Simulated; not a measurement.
A made-up structure of C$_{2}$H$_{2}$SSi, singlet:

C1  (-0.395, 1.495, -1.048)
Si2  (-0.579, -0.056, -0.545)
C3  (0.374, -0.947, 0.786)
S4  (0.151, -2.476, 1.235)
H5  (-1.846, 0.023, -1.181)
H6  (1.134, -0.327, 1.265)
(Å)

It is relaxed with PBE-D4/def2-SVP and then PBE0-D4/def2-TZVP. Atoms count as bonded within 1.22 times the sum of their covalent radii (H–H: 0.88 Å). The end point is not checked to be a true minimum.

Question: Does its bonding change? (A judgement: the text doesn't fix the answer.)

Answer: By the calculation: Yes. Formed: C1–C3, Si2–S4; broken: Si2–C3, C3–S4.

Where it ends: The first stage lowers the energy by 5.98 eV in 47 steps. It ends as C₂H₂SSi (C#C[SiH]=S):
```xyz
6
angstrom
C 0.2825 -0.0414 0.1234
Si -1.1942 -1.0538 -0.0707
C 1.2718 0.6395 0.2485
S -1.8733 -2.3126 1.2353
H -1.7948 -0.7579 -1.3899
H 2.1470 1.2384 0.3651
```

For scale, one of the runs: PBE0-D4/def2-TZVP relaxation, 148 basis functions, launched by `dft run in.yaml --threads 2 --pin off --events-out ev --progress --plain --max-ram 4352MiB`. The run took about 21 s on 2 CPU threads of an Arm Neoverse V2 (shared host).
